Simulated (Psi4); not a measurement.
C$_{2}$H$_{3}$O$_{2}$ (SMILES [CH2-]OC=O), charge -1, singlet, at the geometry of methyl formate with one methyl hydrogen taken away and the other atoms left in place, so not the anion's own minimum (a gas-phase anion, which may not be bound at this level).

Input for Psi4:
```
memory 2 GB

molecule mol {
-1 1
C    -1.055288   -0.067338    0.000000
O    -0.835098   -1.261681    0.000000
O    -0.124079    0.903369    0.000000
H    -2.052439    0.391126    0.000000
C     1.232820    0.413815    0.000000
H     1.417042   -0.189644    0.889397
H     1.417042   -0.189644   -0.889397
}

set {
  basis 6-31g*
  reference rhf
  freeze_core true
  mp2_type conv
  scf_type pk
  puream true
  d_convergence 1e-8
}

energy('ccsd(t)')
print_variables()
```

Q: What MP2 correlation energy does Psi4 with CCSD(T)/6-31G* give?

A: -0.6081 Eh

Q: Estimate the number of basis functions that CCSD(T)/6-31G* returns for this input.

A: 62

Q: Estimate the total energy that CCSD(T)/6-31G* returns for this input.

A: -227.7311 Eh

Q: Give the nuclear repulsion energy at the level CCSD(T)/6-31G*.

A: 114.0817 Eh

Q: Give the coupled-cluster correlation energy (without the perturbative part) at the level CCSD(T)/6-31G*.

A: -0.6286 Eh

A gas-phase anion may not be bound at this level; its values then depend on the basis.
